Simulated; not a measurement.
All-electron atom: the thorium ion Th2+ in [Rn] 5f1 7p1 (not the ground configuration).

All-electron calculation, scalar-relativistic Kohn-Sham, SCAN, spin-polarised, spherical densities, finite nucleus; open shells are filled with parallel spins first (spin-orbit coupling, left out, can overturn this in heavy ions); meta-GGA in the generalised Kohn-Sham scheme; Fermi nuclear charge, rms radius 5.7848 fm. Program: a radial shooting solver on a logarithmic mesh with Libxc functionals.

Energy parts (eV):
| part | energy |
|---|---|
| total | -719378.70 |
| kinetic | 837661.28 |
| electron-nucleus | -1812328.66 |
| Hartree | 267661.66 |
| exchange-correlation | -12372.98 |

Orbitals (lengths in bohr, moments of r in powers of bohr):
| orbital | occ. | eigenvalue (eV) | <r> |
|---|---|---|---|
| 1s up | 1 | -110043.3 | 0.01410 |
| 1s down | 1 | -110043.2 | 0.01410 |
| 2s up | 1 | -20451.31 | 0.05920 |
| 2s down | 1 | -20451.31 | 0.05920 |
| 2p up | 3 | -17122.85 | 0.05486 |
| 2p down | 3 | -17122.85 | 0.05486 |
| 3s up | 1 | -5149.788 | 0.1526 |
| 3s down | 1 | -5149.717 | 0.1526 |
| 3p up | 3 | -4216.178 | 0.1564 |
| 3p down | 3 | -4216.099 | 0.1564 |
| 3d up | 5 | -3374.126 | 0.1423 |
| 3d down | 5 | -3374.057 | 0.1423 |
| 4s up | 1 | -1311.169 | 0.3316 |
| 4s down | 1 | -1311.106 | 0.3316 |
| 4p up | 3 | -1004.671 | 0.3561 |
| 4p down | 3 | -1004.611 | 0.3561 |
| 4d up | 5 | -684.6879 | 0.3705 |
| 4d down | 5 | -684.6134 | 0.3705 |
| 4f up | 7 | -343.3647 | 0.3704 |
| 4f down | 7 | -343.2506 | 0.3703 |
| 5s up | 1 | -298.0418 | 0.6990 |
| 5s down | 1 | -297.9069 | 0.6989 |
| 5p up | 3 | -205.0368 | 0.7859 |
| 5p down | 3 | -204.8066 | 0.7855 |
| 5d up | 5 | -103.8640 | 0.9329 |
| 5d down | 5 | -103.3789 | 0.9319 |
| 5f up | 1 | -16.2771 | 1.608 |
| 6s up | 1 | -59.6814 | 1.550 |
| 6s down | 1 | -59.2455 | 1.559 |
| 6p up | 3 | -37.2282 | 1.874 |
| 6p down | 3 | -36.8286 | 1.876 |
| 7p up | 1 | -11.4331 | 4.527 |

The highest occupied level is 7p up at -11.433 eV. The electron density at the nucleus is 5.725e+06 e/bohr^3 (large components only). The spin density at the nucleus is 10.78 e/bohr^3 (1s -0.04, 2s -0.23, 3s -1.51, 4s 1.59, 5s -1.42, 6s 12.40). The density falls to 0.001 e/bohr^3 at r = 4.86 bohr.

Empty levels of this run are not shown, since the potential may be unsettled where no density lies.

Time and hardware: the calculation behind this took 0.46 s of wall time on one thread (processor not recorded).
